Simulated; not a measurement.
Neutral darmstadtium inside a hard spherical wall (all orbitals vanish at R), configuration held at [Rn] 5f14 6d9 7s1 and not refilled when levels cross. Calculated with a radial shooting solver on a logarithmic mesh with Libxc functionals: scalar-relativistic Kohn-Sham, PBE, spin-polarised, spherical densities, point nucleus; open shells are filled with parallel spins first (spin-orbit coupling, left out, can overturn this in heavy ions). Eigenvalues in eV for spin up, with the zero of energy where the potential of the charges vanishes at infinity; a dash marks a level that is unbound or too diffuse for the functional's potential to be trusted. A positive occupied level is held by the wall or, in an anion where self-interaction has pushed it up, behind a barrier. The pressure on the wall is -dE/dV.

| R (bohr) | E (hartree) | kinetic (hartree) | e(5f) | e(6p) | e(7s) | e(6d) | e(7p, empty) | e(7d, empty) | pressure (GPa) |
|---|---|---|---|---|---|---|---|---|---|
| free | -44801.6875 | 59344.698 | -55.616 | -52.825 | -8.555 | -6.083 | - | - | 0 |
| 20 | -44801.6875 | 59344.698 | -55.616 | -52.825 | -8.555 | -6.083 | - | - | < 0.0001 |
| 12 | -44801.6875 | 59344.698 | -55.615 | -52.825 | -8.554 | -6.082 | -1.017 | 2.077 | 0.000111 |
| 10 | -44801.6874 | 59344.699 | -55.607 | -52.817 | -8.549 | -6.076 | -0.921 | 2.949 | 0.00250 |
| 4 | -44801.2586 | 59347.085 | -48.997 | -46.731 | -2.247 | -0.477 | 12.254 | 33.085 | 100 |
| 3 | -44799.3246 | 59355.763 | -35.988 | -35.524 | 15.436 | 11.914 | 41.559 | 78.689 | 1130 |
| 2.5 | -44795.3604 | 59372.625 | -20.376 | -22.064 | 43.858 | 29.201 | 84.264 | 136.34 | 4990 |
| 2 | -44781.6785 | 59428.606 | 12.925 | 10.094 | 121.90 | 72.927 | 189.96 | 266.49 | 29500 |
| 1.5 | -44719.5978 | 59663.605 | 100.43 | 119.91 | 380.76 | 218.50 | 507.07 | 626.96 | 270000 |

Cost: 9 timed runs behind this took 0.39 to 0.48 s of wall time each (median 0.43 s), on one thread (processor not recorded).
